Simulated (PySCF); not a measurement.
Al(F)3(SH2) (AlF3H2S), SMILES S.[F][Al]([F])[F] (of its parts, which are bonded in the computed structure), neutral, multiplicity 1.

Geometry optimised at B3LYP-D3(BJ)/def2-SVP.

These are B3LYP-D3(BJ)/def2-SVP run with PySCF values and carry that method's errors.

Frequencies are harmonic and unscaled.

Computed harmonic wavenumbers and intensities:
```
mode  ν (cm⁻¹)  IR (km/mol)  Raman (Å⁴/amu)  depolarisation  moving atoms (share of kinetic energy)
----  --------  -----------  --------------  --------------  --------------------------------------
1           75         15.5             0.5            0.75                          H 84 %, F 14 %
2          111          2.2             0.1            0.74                          F 72 %, S 19 %
3          113          2.3             0.0               –                  F 60 %, S 21 %, H 16 %
4          211          9.2             1.3            0.22                          S 60 %, F 32 %
5          239         26.9             0.6            0.70                         F 80 %, Al 15 %
6          241         32.2             0.5            0.75                         F 81 %, Al 15 %
7          333        222.1             0.4            0.01                         Al 71 %, F 25 %
8          456         41.2             5.4            0.69                           H 85 %, S 9 %
9          494          0.2             7.8            0.75                                  H 91 %
10         684         37.8             4.2            0.01                                  F 95 %
11         933        133.1             0.2            0.75                         Al 52 %, F 47 %
12         946        134.7             0.3            0.69                         Al 53 %, F 47 %
13        1183          0.0            18.7            0.74                                  H 97 %
14        2661         12.5           115.8            0.11                                  H 97 %
15        2681         13.8            75.0            0.75                                  H 97 %
```
